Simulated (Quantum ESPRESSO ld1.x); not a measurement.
Input file for ld1.x (Quantum ESPRESSO 7.5):

```
 &input
    atom='Cf',
    iswitch=1,
    rel=2,
    dft='SLA-VWN',
    config='[Rn] 5f10',
    rel_dist='energy',
    verbosity='high',
    lsmall=.true.,
    prefix='ld1',
    max_out_wfc=37,
    file_charge='ld1.rho',
 /
```

Command: `OMP_NUM_THREADS=1 ld1.x < ld1.in > ld1.out`

Output (excerpt):

```
     Program LD1 v.7.5 starts

     --------------------------- All-electron run ----------------------------

     dirac relativistic calculation

     atomic number is 98.00
     dft =SLA-VWN   lsd =0 sic =0 latt =0  beta=0.20 tr2=1.0E-14
     Exchange-correlation= SLA-VWN
                           (   1   2   0   0   0   0   0)
     mesh =2149 r(mesh) =  99.38811 a.u. xmin = -8.00 dx = 0.00800
     1 Ry =  13.60569312 eV, c = 137.03599908

     n l j   nl                  e(Ry)          e(Ha)          e(eV)
     Spin orbit split results
     1 0 0.5 1S 1( 2.00)   -9949.468469846   -4974.734234923-135369.4147376
     2 0 0.5 2S 1( 2.00)   -1904.948299332    -952.474149666 -25918.1419759
     2 1 0.5 2P 1( 2.00)   -1840.104586372    -920.052293186 -25035.8983164
     2 1 1.5 2P 1( 4.00)   -1452.923285311    -726.461642656 -19768.0283512
     3 0 0.5 3S 1( 2.00)    -491.025972566    -245.512986283  -6680.7486982
     3 1 0.5 3P 1( 2.00)    -461.650957428    -230.825478714  -6281.0812567
     3 1 1.5 3P 1( 4.00)    -370.957003447    -185.478501723  -5047.1271507
     4 0 0.5 4S 1( 2.00)    -130.223398349     -65.111699174  -1771.7795954
     4 1 0.5 4P 1( 2.00)    -116.778496063     -58.389248032  -1588.8523808
     4 1 1.5 4P 1( 4.00)     -92.367625685     -46.183812842  -1256.7255696
     3 2 1.5 3D 1( 4.00)    -325.802146293    -162.901073147  -4432.7640213
     3 2 2.5 3D 1( 6.00)    -308.125551059    -154.062775529  -4192.2616911
     5 0 0.5 5S 1( 2.00)     -30.460312772     -15.230156386   -414.4336680
     5 1 0.5 5P 1( 2.00)     -24.992952200     -12.496476100   -340.0464379
     5 1 1.5 5P 1( 4.00)     -18.751588581      -9.375794291   -255.1283598
     4 2 1.5 4D 1( 4.00)     -71.399925803     -35.699962901   -971.4454795
     4 2 2.5 4D 1( 6.00)     -67.025753028     -33.512876514   -911.9318270
     6 0 0.5 6S 1( 2.00)      -5.184242730      -2.592121365    -70.5352157
     5 2 1.5 5D 1( 4.00)     -10.830258327      -5.415129164   -147.3531712
     5 2 2.5 5D 1( 6.00)      -9.905947375      -4.952973687   -134.7772801
     4 3 2.5 4F 1( 6.00)     -39.371938530     -19.685969265   -535.6825133
     4 3 3.5 4F 1( 8.00)     -38.172934108     -19.086467054   -519.3692271
     6 1 0.5 6P 1( 2.00)      -3.582135501      -1.791067750    -48.7374363
     6 1 1.5 6P 1( 4.00)      -2.621440082      -1.310720041    -35.6665093
     5 3 2.5 5F 1( 6.00)      -1.406223261      -0.703111630    -19.1326421
     5 3 3.5 5F 1( 4.00)      -1.286911773      -0.643455887    -17.5093267
     Averaged results
     1 0     1S 1( 2.00)   -9949.468469846   -4974.734234923-135369.4147376
     2 0     2S 1( 2.00)   -1904.948299332    -952.474149666 -25918.1419759
     2 1     2P 1( 6.00)   -1581.983718998    -790.991859499 -21523.9850063
     3 0     3S 1( 2.00)    -491.025972566    -245.512986283  -6680.7486982
     3 1     3P 1( 6.00)    -401.188321440    -200.594160720  -5458.4451860
     4 0     4S 1( 2.00)    -130.223398349     -65.111699174  -1771.7795954
     4 1     4P 1( 6.00)    -100.504582478     -50.252291239  -1367.4345066
     3 2     3D 1(10.00)    -315.196189152    -157.598094576  -4288.4626231
     5 0     5S 1( 2.00)     -30.460312772     -15.230156386   -414.4336680
     5 1     5P 1( 6.00)     -20.832043121     -10.416021560   -283.4343858
     4 2     4D 1(10.00)     -68.775422138     -34.387711069   -935.7372880
     6 0     6S 1( 2.00)      -5.184242730      -2.592121365    -70.5352157
     5 2     5D 1(10.00)     -10.275671756      -5.137835878   -139.8076365
     4 3     4F 1(14.00)     -38.686793146     -19.343396573   -526.3606355
     6 1     6P 1( 6.00)      -2.941671888      -1.470835944    -40.0234850
     5 3     5F 1(10.00)      -1.338045268      -0.669022634    -18.2050333

     final scf error:  2.6E-15 reached in  33 iterations

     Etot =  -66184.720566 Ry,  -33092.360283 Ha, -900488.997450 eV

     Ekin =   84514.607200 Ry,   42257.303600 Ha, 1149879.809978 eV
     Encl = -174016.209213 Ry,  -87008.104606 Ha,-2367611.140973 eV
     Eh   =   24363.278360 Ry,   12181.639180 Ha,  331479.288835 eV
     Exc  =   -1046.396914 Ry,    -523.198457 Ha,  -14236.955290 eV
```

Run on one thread of a shared host, so times are rough (Intel(R) Xeon(R) Processor @ 2.60GHz): 0.81 s of CPU time, 0.83 s wall, 33 iterations on 2149 mesh points.
